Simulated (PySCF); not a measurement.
## Computed properties of Al(H)2(OH)(PH3) (AlH6OP), SMILES P.[AlH2][OH] (of its parts, which are bonded in the computed structure), neutral, multiplicity 1

Al(H)2(OH)(PH3) (AlH₆OP), SMILES P.[OH][AlH2] (of its parts, which are bonded in the computed structure), neutral, multiplicity 1. Geometry: PBE0-D3(BJ)/def2-SVP. One conformer was computed; it need not be the lowest. All values are computed for the isolated molecule unless a solvent is named; none is compared with measurement here.

**Structure.** All 21 harmonic modes at PBE0-D3(BJ)/def2-SVP (PySCF) are real, so it is a minimum.

**Vibrations.** The strongest infrared lines (harmonic, unscaled, degenerate partners summed) lie at 679 cm⁻¹ (513 km/mol, H 88 %), 1879 cm⁻¹ (236 km/mol, H 96 %), 652 cm⁻¹ (214 km/mol, H 75 %, O 17 %, Al 8 %). The softest mode is at 65 cm⁻¹ and the zero-point energy is 33.7 kcal/mol.

**Electronic structure.** HF/def2-TZVPD (PySCF) places the frontier levels at -10.84 and 1.51 eV, a gap of 12.35 eV, and gives a dipole moment of 4.17 D and a mean polarisability of 59.0 bohr³.

**Excitations.** TDA-ωB97X/def2-SVPD (PySCF) has S1 at 6.75 eV (184 nm, f = 0.006, weak); the most intense of the 10 singlets computed lies at 7.83 eV (f = 0.40). T1 (TDA) is at 6.24 eV, 0.51 eV under S1. No vertical singlet excitation falls in the visible range (under 3.1 eV).

**NMR.** GIAO shifts at PBE0/pcSseg-1 (PySCF) (non-relativistic, atoms alike by connectivity averaged): ¹H from 0.8 to 4.7 ppm against TMS.
